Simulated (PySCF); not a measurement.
Predicted microwave data (PBE0-D3(BJ)/def2-SVP geometry optimisation, gas phase in PySCF) for one isomer of C4H17N3Si3:

```
Rotational constants : A = 1161, B = 612.2, C = 468.4 MHz
Dipole components    : |μa| = 0.15 D, |μb| = 0.91 D, |μc| = 0.60 D
Inertial defect      : -181.82 u·Å²
κ                    : -0.58
```

Question: Which candidate fits, each taken in the one conformer that was computed?
A. `[CH3:1][CH2:2][CH2:3][Si@@H:4]1[NH:5][SiH2:6][NH:7][Si@@H:8]([CH3:9])[NH:10]1` with C1–C2–C3–Si4 -65°, C2–C3–Si4–N5 -162°, C3–Si4–N5–Si6 -168°, Si4–N5–Si6–N7 9°, N5–Si6–N7–Si8 40°, Si6–N7–Si8–C9 -163°
B. `[NH2:1][SiH2:2][N:3]([SiH3:4])[SiH2:5][N:6]1[CH2:7][CH2:8][CH2:9][CH2:10]1` with H–N1–Si2–N3 -136° and 75°, N1–Si2–N3–Si4 -102°, Si2–N3–Si5–N6 -112°, N3–Si5–N6–C7 -137°, Si5–N6–C7–C8 -122°, N6–C7–C8–C9 -22°, C7–C8–C9–C10 -1°, C8–C9–C10–N6 24°
C. `[CH3:1][CH:2]([CH3:3])[Si@@H:4]1[NH:5][SiH2:6][NH:7][Si@@H:8]([CH3:9])[NH:10]1` with C1–C2–Si4–N5 55°, C2–Si4–N5–Si6 -159°, Si4–N5–Si6–N7 40°, N5–Si6–N7–Si8 7°, Si6–N7–Si8–C9 -164°

Answer: C. It is CC(C)[Si@@H]1N[SiH2]N[Si@@H](C)N1, an asymmetric top, point group C1. The candidates at the same level (rigid rotor, commonest isotopes):

```
                           SMILES  A (MHz)  B (MHz)  C (MHz)  μa (D)  μb (D)  μc (D)  Δ (u·Å²)  point group           rotor
    N[SiH2]N([SiH3])[SiH2]N1CCCC1     1292    521.8    442.6    0.90    1.81    0.89   -217.72           C1  asymmetric top
CC(C)[Si@@H]1N[SiH2]N[Si@@H](C)N1     1161    612.2    468.4    0.15    0.91    0.60   -181.82           C1  asymmetric top
  CCC[Si@@H]1N[SiH2]N[Si@@H](C)N1     1138    583.3    411.0    0.81    0.38    0.56    -80.66           C1  asymmetric top
```

`N[SiH2]N([SiH3])[SiH2]N1CCCC1` has B 15 % too low; `CCC[Si@@H]1N[SiH2]N[Si@@H](C)N1` has C 12 % too low. No structure here is proved a minimum.

Timing: 3 timed runs behind this (PBE0-D3(BJ)/def2-SVP geometry optimisation; inputs of 27 atoms) took 26 to 33 min of wall time each, on one thread of AMD EPYC or Intel Xeon at 2.5 GHz. The hosts were shared with other jobs.
